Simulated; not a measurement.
Nudged elastic band run: FGeH7Si

Input:

```yaml
crystal:
  periodic: [false, false, false]
  atoms:
    - { symbol: Ge, position_ang: [-0.948365, 0.906682, -0.479838] }
    - { symbol: Si, position_ang: [0.330108, -1.116359, -0.396339] }
    - { symbol: H, position_ang: [0.001621, 2.126421, -0.59082] }
    - { symbol: H, position_ang: [-1.823936, 1.052128, 0.785398] }
    - { symbol: H, position_ang: [-1.871117, 0.903116, -1.729736] }
    - { symbol: H, position_ang: [1.491477, 0.242429, 1.458622] }
    - { symbol: F, position_ang: [0.859773, 0.552826, 2.083877] }
    - { symbol: H, position_ang: [0.441754, -1.772086, -1.746629] }
    - { symbol: H, position_ang: [-0.231966, -2.102407, 0.585764] }
    - { symbol: H, position_ang: [1.750551, -0.79275, 0.029798] }
basis:
  gaussian: { orbitals: def2-SVP }
hamiltonian:
  xc: pbe
  dispersion: d4
neb:
  order_check: false
  images: 5
  f_tol: 0.05
  max_iterations: 60
  final_atoms:
    - { symbol: Ge, position_ang: [-1.19831655, 1.61526538, 0.17518917] }
    - { symbol: Si, position_ang: [1.15608096, -1.61416649, -0.24563218] }
    - { symbol: H, position_ang: [-0.28981668, 2.21042433, -0.9276428] }
    - { symbol: H, position_ang: [-2.40365979, 2.53635988, 0.48807901] }
    - { symbol: H, position_ang: [-1.64989757, 0.16503815, -0.13599639] }
    - { symbol: H, position_ang: [1.17940112, -0.51764833, 0.78192655] }
    - { symbol: F, position_ang: [-0.22684651, 1.54473249, 1.64577637] }
    - { symbol: H, position_ang: [1.05256718, -1.01208586, -1.62127334] }
    - { symbol: H, position_ang: [-0.03531379, -2.499751, -0.00739435] }
    - { symbol: H, position_ang: [2.41570162, -2.42816856, -0.15293505] }
  initial_path:
    images:
      - { positions_ang: [[-0.948365, 0.906682, -0.479838], [0.330108, -1.116359, -0.396339], [0.001621, 2.126421, -0.59082], [-1.823936, 1.052128, 0.785398], [-1.871117, 0.903116, -1.729736], [1.491477, 0.242429, 1.458622], [0.859773, 0.552826, 2.083877], [0.441754, -1.772086, -1.746629], [-0.231966, -2.102407, 0.585764], [1.750551, -0.79275, 0.029798]] }
      - { positions_ang: [[-0.86618316, 0.95509477, -0.35420903], [0.42486924, -1.1773329, -0.35778424], [0.00815738, 2.19996395, -0.49948907], [-1.82916029, 1.08835769, 0.81241957], [-1.72385267, 0.87887835, -1.6448119], [1.15888197, 0.21193352, 1.27214272], [0.71802985, 0.72273512, 1.9494087], [0.35051071, -1.73565293, -1.70525941], [-0.10279527, -2.1825458, 0.60497699], [1.86144224, -0.96143175, -0.07729733]] }
      - { positions_ang: [[-0.78400132, 1.00350753, -0.22858007], [0.51963049, -1.2383068, -0.31922947], [0.01469377, 2.2735069, -0.40815813], [-1.83438458, 1.12458739, 0.83944114], [-1.57658834, 0.85464069, -1.55988779], [0.82628694, 0.18143804, 1.08566344], [0.5762867, 0.89264423, 1.8149404], [0.25926742, -1.69921986, -1.66388982], [0.02637545, -2.26268461, 0.62418997], [1.97233348, -1.13011351, -0.18439267]] }
      - { positions_ang: [[-0.70181949, 1.0519203, -0.1029511], [0.61439173, -1.2992807, -0.28067471], [0.02123015, 2.34704985, -0.3168272], [-1.83960888, 1.16081708, 0.86646271], [-1.42932401, 0.83040304, -1.47496369], [0.49369191, 0.15094255, 0.89918416], [0.43454356, 1.06255335, 1.68047211], [0.16802413, -1.66278679, -1.62252023], [0.15554618, -2.34282341, 0.64340296], [2.08322472, -1.29879526, -0.291488]] }
      - { positions_ang: [[-0.86731851, 1.23970199, -0.01023768], [0.7949548, -1.40424263, -0.26899387], [-0.08245213, 2.30150801, -0.5204324], [-2.02762585, 1.61933135, 0.74033481], [-1.50284853, 0.60861474, -1.02864125], [0.72226164, -0.07192107, 0.86009829], [0.2140802, 1.22327973, 1.66890686], [0.46287181, -1.44588648, -1.6221046], [0.09192619, -2.39513261, 0.42647052], [2.19405036, -1.67525303, -0.24530368]] }
      - { positions_ang: [[-1.03281753, 1.42748369, 0.08247575], [0.97551788, -1.50920456, -0.25731302], [-0.1861344, 2.25596617, -0.7240376], [-2.21564282, 2.07784561, 0.61420691], [-1.57637305, 0.38682645, -0.58231882], [0.95083138, -0.2947847, 0.82101242], [-0.00638315, 1.38400611, 1.65734161], [0.7577195, -1.22898617, -1.62168897], [0.0283062, -2.4474418, 0.20953809], [2.30487599, -2.05171079, -0.19911937]] }
      - { positions_ang: [[-1.19831655, 1.61526538, 0.17518917], [1.15608096, -1.61416649, -0.24563218], [-0.28981668, 2.21042433, -0.9276428], [-2.40365979, 2.53635988, 0.48807901], [-1.64989757, 0.16503815, -0.13599639], [1.17940112, -0.51764833, 0.78192655], [-0.22684651, 1.54473249, 1.64577637], [1.05256718, -1.01208586, -1.62127334], [-0.03531379, -2.499751, -0.00739435], [2.41570162, -2.42816856, -0.15293505]] }
```

Launched with:

```bash
$ dft run input.yaml --threads 2 --pin off --max-ram 3072MiB --backend cpu --events-out ev --progress --plain --runs-dir out
```

Output, in part (warnings, iteration lines, the closing report on the highest movable image, with atoms numbered from 0):

```
NEB end point (image 0): max|allowed force component| = 2.378e-2 eV/Å (the criterion of neb.relax_end_points is 1.000e-2)
NEB end point (image 6): max|allowed force component| = 2.411e-2 eV/Å (the criterion of neb.relax_end_points is 1.000e-2)
NEB iter   1: max|band force component| = 4.950e0 eV/Å  barrier→ = 2.8134 eV  barrier← = 3.0809 eV  Δτ_max = 0.2000 Å  (172 SCF iters)
NEB iter   2: max|band force component| = 2.528e0 eV/Å  barrier→ = 1.8042 eV  barrier← = 2.0717 eV  Δτ_max = 0.1989 Å  (151 SCF iters)
NEB iter   3: max|band force component| = 1.030e0 eV/Å  barrier→ = 1.8680 eV  barrier← = 2.1355 eV  Δτ_max = 0.2000 Å  (147 SCF iters)
NEB iter   4: max|band force component| = 1.941e0 eV/Å  barrier→ = 1.5959 eV  barrier← = 1.8634 eV  Δτ_max = 0.0949 Å  (142 SCF iters)
NEB iter   5: max|band force component| = 2.168e0 eV/Å  barrier→ = 1.4082 eV  barrier← = 1.6757 eV  Δτ_max = 0.0996 Å  (139 SCF iters)
NEB iter   6: max|band force component| = 1.736e0 eV/Å  barrier→ = 1.3788 eV  barrier← = 1.6463 eV  Δτ_max = 0.1021 Å  (139 SCF iters)
NEB iter   7: max|band force component| = 9.101e-1 eV/Å  barrier→ = 1.3542 eV  barrier← = 1.6217 eV  Δτ_max = 0.1004 Å  (137 SCF iters)
NEB iter   8: max|band force component| = 6.594e-1 eV/Å  barrier→ = 1.2571 eV  barrier← = 1.5246 eV  CI = image 2  Δτ_max = 0.2000 Å  (134 SCF iters)
NEB iter   9: max|band force component| = 7.473e-1 eV/Å  barrier→ = 1.3480 eV  barrier← = 1.6154 eV  CI = image 2  Δτ_max = 0.2000 Å  (131 SCF iters)
NEB iter  10: max|band force component| = 6.990e-1 eV/Å  barrier→ = 1.4476 eV  barrier← = 1.7150 eV  CI = image 2  Δτ_max = 0.2000 Å  (134 SCF iters)
NEB iter  11: max|band force component| = 4.205e-1 eV/Å  barrier→ = 1.6302 eV  barrier← = 1.8977 eV  CI = image 2  Δτ_max = 0.2000 Å  (135 SCF iters)
NEB iter  12: max|band force component| = 5.168e-1 eV/Å  barrier→ = 1.6657 eV  barrier← = 1.9332 eV  CI = image 2  Δτ_max = 0.0938 Å  (136 SCF iters)
NEB iter  13: max|band force component| = 1.590e-1 eV/Å  barrier→ = 1.6272 eV  barrier← = 1.8947 eV  CI = image 2  Δτ_max = 0.0999 Å  (134 SCF iters)
NEB iter  14: max|band force component| = 9.092e-2 eV/Å  barrier→ = 1.6145 eV  barrier← = 1.8819 eV  CI = image 2  Δτ_max = 0.0502 Å  (138 SCF iters)
NEB iter  15: max|band force component| = 9.882e-2 eV/Å  barrier→ = 1.6101 eV  barrier← = 1.8775 eV  CI = image 2  Δτ_max = 0.0500 Å  (136 SCF iters)
NEB iter  16: max|band force component| = 7.935e-2 eV/Å  barrier→ = 1.6082 eV  barrier← = 1.8757 eV  CI = image 2  Δτ_max = 0.0500 Å  (136 SCF iters)
NEB iter  17: max|band force component| = 4.646e-2 eV/Å  barrier→ = 1.6078 eV  barrier← = 1.8752 eV  CI = image 2  Δτ_max = 0.0000 Å  (257 SCF iters)
Total energy: -67197.37197019 eV, -2469.4578718897 hartree
Atom 0 at    -0.847213     1.065841     0.043869 Å, force     0.029603     0.022818     0.001261 eV/Å
Atom 1 at     0.728495    -1.203172    -0.292086 Å, force     0.012046    -0.018718    -0.005745 eV/Å
Atom 2 at    -0.105086     2.038625    -0.896032 Å, force    -0.010546    -0.002508     0.002293 eV/Å
Atom 3 at    -1.839225     1.747939     1.018580 Å, force     0.004222    -0.000919     0.000707 eV/Å
Atom 4 at    -1.687648     0.032842    -0.780845 Å, force    -0.019949    -0.001983     0.000768 eV/Å
Atom 5 at     0.681261     0.142965     0.934406 Å, force     0.003800     0.047602     0.039445 eV/Å
Atom 6 at     0.478891     1.074227     1.649353 Å, force    -0.023339    -0.043580    -0.044254 eV/Å
Atom 7 at     0.792410    -0.906116    -1.767629 Å, force    -0.003664     0.004167     0.011295 eV/Å
Atom 8 at    -0.288355    -2.285267    -0.049726 Å, force     0.002142     0.002681    -0.002035 eV/Å
Atom 9 at     2.086370    -1.707885     0.140207 Å, force     0.005686    -0.009562    -0.003736 eV/Å
Dipole moment:    -0.176325     0.053121    -0.181340 e Å
```

It converged. Neighbouring images differ by up to 1.5 eV, so the band resolves the path poorly. A vibrational analysis at the climbing image gives one clearly imaginary mode, 939i cm⁻¹: a first-order saddle point. The orbitals stay closed-shell, which can raise the energy where a bond breaks towards radicals; this wasn't checked here.

Final band (atoms are numbered from 1 in the order of the input):

```json
{"image": "0", "path coordinate (Å)": "0.00", "energy (eV)": "0.00", "Ge1–Si2 (Å)": "2.39", "H6–F7 (Å)": "0.94", "Ge1–F7 (Å)": "3.16"}
{"image": "1", "path coordinate (Å)": "1.55", "energy (eV)": "0.17", "Ge1–Si2 (Å)": "2.41", "H6–F7 (Å)": "0.94", "Ge1–F7 (Å)": "2.88"}
{"image": "2", "path coordinate (Å)": "3.10", "energy (eV)": "1.61", "Ge1–Si2 (Å)": "2.78", "H6–F7 (Å)": "1.19", "Ge1–F7 (Å)": "2.08"}
{"image": "3", "path coordinate (Å)": "4.10", "energy (eV)": "0.14", "Ge1–Si2 (Å)": "3.32", "H6–F7 (Å)": "1.85", "Ge1–F7 (Å)": "1.79"}
{"image": "4", "path coordinate (Å)": "5.09", "energy (eV)": "-0.26", "Ge1–Si2 (Å)": "3.87", "H6–F7 (Å)": "2.41", "Ge1–F7 (Å)": "1.77"}
{"image": "5", "path coordinate (Å)": "6.08", "energy (eV)": "-0.26", "Ge1–Si2 (Å)": "4.32", "H6–F7 (Å)": "2.56", "Ge1–F7 (Å)": "1.77"}
{"image": "6", "path coordinate (Å)": "7.06", "energy (eV)": "-0.27", "Ge1–Si2 (Å)": "4.02", "H6–F7 (Å)": "2.64", "Ge1–F7 (Å)": "1.76"}
```

Run time: 2.2 min on 2 threads of Arm Neoverse V1, on a shared host, peak memory 0.14 GiB.
